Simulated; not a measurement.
Input:

Input:
```yaml
crystal:
  periodic: [false, false, false]
  atoms:
    - {symbol: In, position_ang: [-0.02965182, -0.00989194, 0.00562346]}
    - {symbol: Cl, position_ang: [-0.30522021, 1.67371405, -1.53629113]}
    - {symbol: Cl, position_ang: [0.24675951, -1.69379243, 1.54774349]}
basis:
  gaussian:
    orbitals: def2-TZVP
hamiltonian:
  xc: b3lyp
  dispersion: d3bj
total_charge: 1
relax: {f_tol: 0.002, max_steps: 150}
```

Task: What final total energy does it print?

Result: -1110.44920 Eh (B3LYP-D3(BJ)/def2-TZVP). The basis has 124 functions.
